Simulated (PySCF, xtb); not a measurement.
C₅H₇F, SMILES F/C=C\C1CC1. Other conformers were not sampled.

Harmonic wavenumbers (cm⁻¹) from GFN2-xTB (xtb) at its own minimum, in rising order: 68, 170, 248, 333, 504, 642, 773, 795, 868, 871, 879, 954, 1005, 1027, 1067, 1071, 1097, 1154, 1157, 1226, 1251, 1286, 1386, 1436, 1485, 1715, 3065, 3085, 3092, 3092, 3097, 3099, 3116.

### Question
What does PBE-D3(BJ)/def2-SVP (PySCF) give at its own minimum? (Estimate from the structure and the level; the computed values follow.)

### Answer
71, 168, 251, 329, 526, 662, 738, 747, 802, 850, 879, 890, 955, 1003, 1019, 1028, 1081, 1141, 1164, 1194, 1222, 1287, 1386, 1391, 1441, 1701, 3060, 3064, 3099, 3108, 3133, 3151, 3162. Paired by order, the mean absolute difference is 25 cm⁻¹ and the zero-point energies are 65.9 and 65.3 kcal/mol.
